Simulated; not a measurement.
One start relaxed at several levels (unnamed code in def2-TZVP with def2 ECPs; correlated levels with the program's default frozen cores; r2SCANh unrestricted, CAM-B3LYP unrestricted, MP2 restricted, CCSD(T) restricted): hydrogen iodide, multiplicity 1.

```xyz
2

I      0.7589     0.0054    -0.0236
H     -0.7589    -0.0054     0.0236
```
Charge 0, spin multiplicity 1.

MP2 started from a stationary point reached with r2SCANh/def2-TZVP with def2 ECPs; CCSD(T) started from a stationary point reached with r2SCANh/def2-TZVP with def2 ECPs. Bonds are judged by distance (1.2 times the sum of covalent radii, 1.32 for bridging hydrogen, 1.5 where pieces are held stiffly; atoms across a flat four-ring of two O, N, S or halogen bridges, and doubly bridged s-block atoms, are not joined).

```tsv
level	first stationary point	lowering from it (kcal/mol)	final structure	point group	I–H bonds (Å)	lowest mode (cm⁻¹)	rough cost (core-s, shared machine)
r2SCANh	minimum	0.0	same bonds	C∞v	1.607	2349	10
CAM-B3LYP	minimum	0.0	same bonds	C∞v	1.607	2356	10
MP2	minimum	0.0	same bonds	C∞v	1.596	2422	20 (from a pre-relaxed start)
CCSD(T)	minimum	0.0	same bonds	C∞v	1.607	2338	70 (from a pre-relaxed start)
```

No other multiplicity that converged ends lower. Spin–orbit coupling is left out, which matters for heavy atoms.
r2SCANh, CAM-B3LYP: At the end point <S²> = 0.00.
CCSD(T): Frozen orbitals beyond the core potentials: 4.
